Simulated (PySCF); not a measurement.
Compound: 1,1,1,3,3,3-hexafluoro-2-propanol, C3H2F6O.
InChI=1S/C3H2F6O/c4-2(5,6)1(10)3(7,8)9/h1,10H

Torsions of this conformer, `[OH:1][CH:2]([C:3]([F:4])([F:5])[F:6])[C:7]([F:8])([F:9])[F:10]`: O1–C2–C3–F4 -166°, O1–C2–C7–F8 -175°, H–O1–C2–C3 56°.

The closed-shell ground state was solved at several levels (PySCF, density fitting, gas phase, non-relativistic). One conformer (not necessarily the lowest) at the GFN2-xTB geometry, without solvent, vibrations or thermal averaging.

| level | basis functions | total energy (Eh) | HOMO (eV) | LUMO (eV) | gap (eV) | dipole (D) |
| --- | --- | --- | --- | --- | --- | --- |
| PBE0/pcSseg-1 | 180 | -788.9854 | -9.47 | 0.66 | 10.13 | 2.58 |
| wB97X-D/def2-SVPD | 237 | -789.0398 | -11.61 | 1.66 | 13.27 | 2.59 |

Estimate the row for PBE0/def2-SVPD, a basis of 237 functions; the other rows only guide the guess.

Total energy -788.5015 Eh, HOMO -9.64 eV, LUMO -0.07 eV, gap 9.57 eV, dipole 2.57 D.

Over all these levels, which gives the widest orbital gap and which the narrowest?

wB97X-D/def2-SVPD (range-separated hybrid) has the widest, 13.27 eV, and PBE0/def2-SVPD (global hybrid, 25 % exact exchange) the narrowest, 9.57 eV. The two share the basis. From the narrowest to the widest the HOMO moves by -1.97 eV and the LUMO by +1.73 eV.

How far do the dipole and the HOMO energy spread over the levels?

The dipole runs from 2.57 to 2.59 D (mean 2.58 D) and the HOMO from -11.61 to -9.47 eV.

wB97X-D is run here without its empirical dispersion term; that term would change no orbital, density or response property at a fixed geometry.

Wall times with 12 atoms in the input: PBE0/pcSseg-1 NMR shielding, 18 s on one thread of Arm Neoverse V2; TDDFT PBE0/def2-SVPD, 38 s on one thread of Arm Neoverse V2; TDDFT wB97X-D/def2-SVPD, 1.8 min on one thread (processor not recorded). The times give a sense of scale, and aren't a controlled comparison. Some hosts were shared, so the times are rough.
